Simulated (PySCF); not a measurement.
Isomers of C4H12FNSi3.

All values: PBE0/pcSseg-1 (PySCF) at GFN2-xTB geometries, gas phase, one conformer each.

Question: Rank by the lowest IAO charge on any atom, highest value first.
A. `[CH:1]#[C:2][Si@@H:3]([F:4])[NH:5][SiH2:6][SiH2:7][CH2:8][CH3:9]` with C2–Si3–N5–Si6 -168°, Si3–N5–Si6–Si7 41°, N5–Si6–Si7–C8 62°, Si6–Si7–C8–C9 173°
B. `[F:1][C@@H:2]1[CH:3]=[CH:4][CH2:5][Si@@H:6]1[N:7]([SiH3:8])[SiH3:9]` with C5–Si6–N7–Si8 55°, F1–C2–C3–C4 -132°, C3–C4–C5–Si6 7°, C4–C5–Si6–N7 110°, F1–C2–Si6–C5 131°
C. `[CH3:1][N:2]([CH2:3][SiH3:4])[Si@H:5]([F:6])[C:7]#[C:8][SiH3:9]` with C1–N2–C3–Si4 66°, C1–N2–Si5–F6 165°
D. `[F:1][SiH2:2][N:3]([CH:4]=[C:5]1[CH2:6][CH2:7]1)[SiH2:8][SiH3:9]` with F1–Si2–N3–C4 -179°, Si2–N3–C4–C5 -8°, Si2–N3–Si8–Si9 68°
E. `[CH3:1][C@@H:2]([C:3]#[N:4])[CH2:5][SiH2:6][SiH2:7][SiH2:8][F:9]` with C1–C2–C5–Si6 173°, C2–C5–Si6–Si7 173°, C5–Si6–Si7–Si8 -170°, Si6–Si7–Si8–F9 -30°
F. `[CH3:1][C:2]#[C:3][SiH2:4][C@H:5]([SiH2:6][NH2:7])[SiH2:8][F:9]` with C3–Si4–C5–Si6 67°, Si4–C5–Si6–N7 -176°, C5–Si6–N7–H 62° and -71°, Si4–C5–Si8–F9 180°

Answer: C (-0.535 e), E (-0.552 e), D (-0.741 e), A (-0.941 e), F (-0.984 e), B (-1.027 e).

Question: Rank by the highest IAO charge on any atom, lowest value first.
A. `[F:1][SiH2:2][N:3]([CH:4]=[C:5]1[CH2:6][CH2:7]1)[SiH2:8][SiH3:9]` with F1–Si2–N3–C4 -179°, Si2–N3–C4–C5 -8°, Si2–N3–Si8–Si9 68°
B. `[F:1][C@@H:2]1[CH:3]=[CH:4][CH2:5][Si@H:6]1[N:7]([SiH3:8])[SiH3:9]` with C5–Si6–N7–Si8 -61°, F1–C2–C3–C4 -132°, C3–C4–C5–Si6 10°, C4–C5–Si6–N7 -131°, F1–C2–Si6–C5 134°
C. `[CH:1]#[C:2][Si@@H:3]([F:4])[NH:5][SiH2:6][SiH2:7][CH2:8][CH3:9]` with C2–Si3–N5–Si6 -168°, Si3–N5–Si6–Si7 41°, N5–Si6–Si7–C8 62°, Si6–Si7–C8–C9 173°
D. `[CH3:1][C@@H:2]([C:3]#[N:4])[CH2:5][SiH2:6][SiH2:7][SiH2:8][F:9]` with C1–C2–C5–Si6 173°, C2–C5–Si6–Si7 173°, C5–Si6–Si7–Si8 -170°, Si6–Si7–Si8–F9 -30°
E. `FC1CC2(C1)[SiH2]N([SiH3])[SiH2]2`
F. `[CH3:1][C:2]#[C:3][SiH2:4][C@H:5]([SiH2:6][NH2:7])[SiH2:8][F:9]` with C3–Si4–C5–Si6 67°, Si4–C5–Si6–N7 -176°, C5–Si6–N7–H 62° and -71°, Si4–C5–Si8–F9 180°

Answer: D (+0.831 e), E (+0.881 e), B (+1.005 e), F (+1.074 e), A (+1.199 e), C (+1.315 e).

Question: Rank by the lowest Hirshfeld charge on any atom, highest value first.
A. `[CH3:1][C:2]#[C:3][SiH2:4][C@H:5]([SiH2:6][NH2:7])[SiH2:8][F:9]` with C3–Si4–C5–Si6 67°, Si4–C5–Si6–N7 -176°, C5–Si6–N7–H 62° and -71°, Si4–C5–Si8–F9 180°
B. `[CH3:1][N:2]([CH2:3][SiH3:4])[Si@H:5]([F:6])[C:7]#[C:8][SiH3:9]` with C1–N2–C3–Si4 66°, C1–N2–Si5–F6 165°
C. `[CH:1]#[C:2][Si@@H:3]([F:4])[NH:5][SiH2:6][SiH2:7][CH2:8][CH3:9]` with C2–Si3–N5–Si6 -168°, Si3–N5–Si6–Si7 41°, N5–Si6–Si7–C8 62°, Si6–Si7–C8–C9 173°
D. `[CH3:1][C@@H:2]([C:3]#[N:4])[CH2:5][SiH2:6][SiH2:7][SiH2:8][F:9]` with C1–C2–C5–Si6 173°, C2–C5–Si6–Si7 173°, C5–Si6–Si7–Si8 -170°, Si6–Si7–Si8–F9 -30°
E. `FC1CC2(C1)[SiH2]N([SiH3])[SiH2]2`
F. `[F:1][SiH2:2][N:3]([CH:4]=[C:5]1[CH2:6][CH2:7]1)[SiH2:8][SiH3:9]` with F1–Si2–N3–C4 -179°, Si2–N3–C4–C5 -8°, Si2–N3–Si8–Si9 68°

Answer: B (-0.198 e), D (-0.229 e), F (-0.248 e), A (-0.319 e), C (-0.332 e), E (-0.354 e).

All values together:

| SMILES | μ (D) | HOMO (eV) | LUMO (eV) | lowest IAO charge (e) | highest IAO charge (e) | lowest Hirshfeld charge (e) | highest Hirshfeld charge (e) |
| --- | --- | --- | --- | --- | --- | --- | --- |
| CN(C[SiH3])[Si@H](F)C#C[SiH3] | 2.14 | -6.47 | -0.88 | -0.535 (F) | +1.311 (Si) | -0.198 (F) | +0.467 (Si) |
| C#C[Si@@H](F)N[SiH2][SiH2]CC | 2.11 | -7.56 | -0.51 | -0.941 (N) | +1.315 (Si) | -0.332 (N) | +0.475 (Si) |
| F[C@@H]1C=CC[Si@@H]1N([SiH3])[SiH3] | 1.76 | -7.39 | -0.25 | -1.027 (N) | +1.004 (Si) | -0.346 (N) | +0.389 (Si) |
| C[C@@H](C#N)C[SiH2][SiH2][SiH2]F | 4.45 | -8.41 | -1.04 | -0.552 (F) | +0.831 (Si) | -0.229 (N) | +0.343 (Si) |
| F[SiH2]N(C=C1CC1)[SiH2][SiH3] | 1.56 | -6.17 | -0.42 | -0.741 (N) | +1.199 (Si) | -0.248 (N) | +0.447 (Si) |
| FC1CC2(C1)[SiH2]N([SiH3])[SiH2]2 | 1.12 | -7.43 | -0.82 | -1.029 (N) | +0.881 (Si) | -0.354 (N) | +0.377 (Si) |
| F[C@@H]1C=CC[Si@H]1N([SiH3])[SiH3] | 2.27 | -7.41 | -0.16 | -1.030 (N) | +1.005 (Si) | -0.347 (N) | +0.387 (Si) |
| CC#C[SiH2][C@H]([SiH2]N)[SiH2]F | 1.47 | -7.20 | -0.15 | -0.984 (C) | +1.074 (Si) | -0.319 (N) | +0.405 (Si) |

Conformers: `[CH3:1][N:2]([CH2:3][SiH3:4])[Si@H:5]([F:6])[C:7]#[C:8][SiH3:9]` with C1–N2–C3–Si4 66°, C1–N2–Si5–F6 165°; `[CH:1]#[C:2][Si@@H:3]([F:4])[NH:5][SiH2:6][SiH2:7][CH2:8][CH3:9]` with C2–Si3–N5–Si6 -168°, Si3–N5–Si6–Si7 41°, N5–Si6–Si7–C8 62°, Si6–Si7–C8–C9 173°; `[F:1][C@@H:2]1[CH:3]=[CH:4][CH2:5][Si@@H:6]1[N:7]([SiH3:8])[SiH3:9]` with C5–Si6–N7–Si8 55°, F1–C2–C3–C4 -132°, C3–C4–C5–Si6 7°, C4–C5–Si6–N7 110°, F1–C2–Si6–C5 131°; `[CH3:1][C@@H:2]([C:3]#[N:4])[CH2:5][SiH2:6][SiH2:7][SiH2:8][F:9]` with C1–C2–C5–Si6 173°, C2–C5–Si6–Si7 173°, C5–Si6–Si7–Si8 -170°, Si6–Si7–Si8–F9 -30°; `[F:1][SiH2:2][N:3]([CH:4]=[C:5]1[CH2:6][CH2:7]1)[SiH2:8][SiH3:9]` with F1–Si2–N3–C4 -179°, Si2–N3–C4–C5 -8°, Si2–N3–Si8–Si9 68°; `[F:1][C@@H:2]1[CH:3]=[CH:4][CH2:5][Si@H:6]1[N:7]([SiH3:8])[SiH3:9]` with C5–Si6–N7–Si8 -61°, F1–C2–C3–C4 -132°, C3–C4–C5–Si6 10°, C4–C5–Si6–N7 -131°, F1–C2–Si6–C5 134°; `[CH3:1][C:2]#[C:3][SiH2:4][C@H:5]([SiH2:6][NH2:7])[SiH2:8][F:9]` with C3–Si4–C5–Si6 67°, Si4–C5–Si6–N7 -176°, C5–Si6–N7–H 62° and -71°, Si4–C5–Si8–F9 180°.

Cost: 8 timed runs behind this (PBE0/pcSseg-1 NMR shielding; inputs of 21 atoms) took 61 s to 4.4 min of wall time each (median 1.7 min), on one thread of various Arm Neoverse and Intel Xeon processors. The hosts were shared with other jobs, which can slow a run.
